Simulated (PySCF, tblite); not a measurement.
tert-butylbenzene, C10H14.
SMILES: `CC(C)(C)c1ccccc1`

Theory: PBE0/pcSseg-1 in PySCF (dipole) on a GFN2-xTB geometry, gas phase.

Masses are those of the commonest isotopes; rigid-rotor values at the optimised geometry. 

Give the principal moments of inertia and the rotational constants in GHz.

Ia = 195.45, Ib = 524.77, Ic = 609.55 u·Å²; 505379 MHz·u·Å²/I gives 2586, 963.1 and 829.1 MHz, that is A = 2.5858, B = 0.9631, C = 0.8291 GHz.

Classify the top.

An asymmetric top. Ray's parameter κ = (2B − A − C)/(A − C) = -0.847; −1 is the prolate and +1 the oblate limit.

What does the inertial defect say?

Not planar: Δ = Ic − Ia − Ib = -110.67 u·Å². For a rigid frame Δ = −2 Σ m c², so Σ m c² = 55.33 u·Å² lies off the ab plane: 17.50 from hydrogen and 37.83 from heavier atoms. The atom farthest from that plane is 2.15 Å away.

Give the other two planar moments, Paa and Pbb, and the rms extents of the mass along the axes.

Paa = Σ m a² = (Ib + Ic − Ia)/2 = 469.44 and Pbb = Σ m b² = (Ia + Ic − Ib)/2 = 140.11 u·Å². With the mass M = 134.11 u, the rms extents √(P/M) along a, b and c are 1.87, 1.02, 0.64 Å.

Give the coordinates in the principal-axis frame, origin at the centre of mass.

The sense of each axis is arbitrary; atoms in the order of the calculation.
```csv
atom,mass (u),a (Å),b (Å),c (Å)
C1,12.000,-2.005,0.732,-1.254
C2,12.000,-1.515,-0.004,0.000
C3,12.000,-2.002,0.731,1.257
C4,12.000,-2.128,-1.407,0.000
C5,12.000,0.006,-0.031,-0.001
C6,12.000,0.741,-1.211,-0.001
C7,12.000,2.126,-1.193,0.000
C8,12.000,2.811,0.007,0.001
C9,12.000,2.095,1.191,0.000
C10,12.000,0.713,1.169,-0.001
H11,1.008,-1.666,1.764,-1.266
H12,1.008,-1.631,0.241,-2.150
H13,1.008,-3.093,0.732,-1.288
H14,1.008,-1.625,0.238,2.151
H15,1.008,-3.089,0.730,1.294
H16,1.008,-1.662,1.763,1.269
H17,1.008,-3.213,-1.330,0.001
H18,1.008,-1.830,-1.964,0.886
H19,1.008,-1.832,-1.963,-0.887
H20,1.008,0.244,-2.167,-0.002
H21,1.008,2.670,-2.127,0.000
H22,1.008,3.892,0.021,0.002
H23,1.008,2.616,2.139,0.000
H24,1.008,0.182,2.109,-0.002
```

List the rotational levels J(Ka,Kc) to J = 2 (MHz).

Above 0(0,0):
J = 1: 1(0,1) 1792, 1(1,1) 3415, 1(1,0) 3549
J = 2: 2(0,2) 5369, 2(1,2) 6865, 2(1,1) 7267, 2(2,1) 12135, 2(2,0) 12143

Which lines would a microwave search look for?

The dipole components are |μa| = 0.42 D, |μb| = 0.02 D, |μc| = 0.00 D; the mirror of this Cs structure is the ab plane, so μc vanishes by symmetry and there are no c-type lines. The squared components, which scale the intensities, stand as 1.00 : 0.00 (a : b). Some lines, for components of 0.1 D or more:

```
type  branch         J(Ka,Kc)   MHz  lower level (cm⁻¹)
   a       Q  2(1,1) ← 2(1,2)   402               0.229
   a       Q  3(1,2) ← 3(1,3)   803               0.401
   a       Q  4(1,3) ← 4(1,4)  1337               0.631
   a       R  1(0,1) ← 0(0,0)  1792               0.000
   a       R  2(1,2) ← 1(1,1)  3450               0.114
   a       R  2(0,2) ← 1(0,1)  3576               0.060
   a       R  2(1,1) ← 1(1,0)  3718               0.118
   a       R  3(1,3) ← 2(1,2)  5171               0.229
   a       R  3(0,3) ← 2(0,2)  5345               0.179
   a       R  3(2,2) ← 2(2,1)  5376               0.405
   a       R  3(2,1) ← 2(2,0)  5408               0.405
   a       R  3(1,2) ← 2(1,1)  5572               0.242
   a       R  4(1,4) ← 3(1,3)  6886               0.401
   a       R  4(0,4) ← 3(0,3)  7091               0.357
   a       R  4(2,3) ← 3(2,2)  7162               0.584
   a       R  4(3,2) ← 3(3,1)  7184               0.866
   a       R  4(3,1) ← 3(3,0)  7185               0.866
   a       R  4(2,2) ← 3(2,1)  7240               0.585
   a       R  4(1,3) ← 3(1,2)  7420               0.428
```

Its GFN2-xTB frequencies are all real (lowest 48 cm⁻¹). Constants of a rigid frame at the computed geometry: no zero-point averaging, no centrifugal distortion. A rigid rotor knows nothing of internal rotation, which can split or shift real lines.

The values belong to the conformer `[CH3:1][C:2]([CH3:3])([CH3:4])[c:5]1[cH:6][cH:7][cH:8][cH:9][cH:10]1`: C1–C2–C5–C6 -120°.

Run time: one of the runs behind this, the PBE0/pcSseg-1 NMR shielding run (24 atoms in its input), took 1.7 min of wall time on one thread (processor not recorded).
